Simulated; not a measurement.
V, configuration [Ar] 3d3 4s2. Calculated with a radial shooting solver on a logarithmic mesh with Libxc functionals: scalar-relativistic Kohn-Sham, PBE, spin-unpolarised, spherical densities, point nucleus.

Unscreened Slater integrals over Kohn-Sham orbitals (eV).

integral,value
"F0(4s,4s)",7.3457
"F0(4s,3d)",9.1897
"G2(4s,3d)",1.4320
"F0(4s,3p)",9.5444
"G1(4s,3p)",0.52588
"F0(4s,3s)",9.5920
"G0(4s,3s)",0.36610
"F0(3d,3d)",17.778
"F2(3d,3d)",7.9228
"F4(3d,3d)",4.8754
"F0(3d,3p)",20.457
"F2(3d,3p)",9.3759
"G1(3d,3p)",11.646
"G3(3d,3p)",6.9679
"F0(3d,3s)",21.012
"G2(3d,3s)",8.7324
"F0(3p,3p)",24.213
"F2(3p,3p)",12.123
"F0(3p,3s)",24.992
"G1(3p,3s)",16.583
"F0(3s,3s)",25.855

Derived for the open shells (J is the average intra-shell exchange parameter used in DFT+U). 3d: Racah B = F2/49 - 5 F4/441 = 0.1064 eV, C = 35 F4/441 = 0.3869 eV, C/B = 3.64, F4/F2 = 0.615, J = (F2 + F4)/14 = 0.9142 eV.

Timing: the run behind this took 0.12 s (wall time) on one thread (processor not recorded).
